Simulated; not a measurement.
Species: sum formula ReOCl₃, charge 0, multiplicity 3. The spin state was set by rule; other spins were not relaxed. 
Structure (B3LYP-D3(BJ)/def2-TZVP minimum search):
SMILES: [Re]([Cl])([Cl])([Cl])=[O]
```xyz
5

Re     0.2163    -0.0915    -0.1056
O      1.6285    -0.6892    -0.7955
Cl     0.5039     0.9287     1.8914
Cl    -0.8599     1.4544    -1.3561
Cl    -1.3644    -1.6550     0.3051
```
Charge 0, spin multiplicity 3.

Basis-set convergence of Hartree-Fock and CCSD correlation energies (hartree) with the program. Cores are frozen in the correlated levels unless marked. Open shells are spin-unrestricted. No spin-orbit coupling. The frozen core is the preceding noble-gas configuration, with the filled d and f shells of earlier blocks. Past Kr the def2 sets carry scalar-relativistic core potentials.

```tsv
basis	functions	E(HF)	E(corr, CCSD)
def2-SVP	100	-1530.48569	-0.82507
def2-TZVPP	213	(withheld)	(withheld)
```

Q: Fill in the missing entries.

A: 
- def2-TZVPP, E(HF): -1531.09431
- def2-TZVPP, E(corr, CCSD): -1.08625
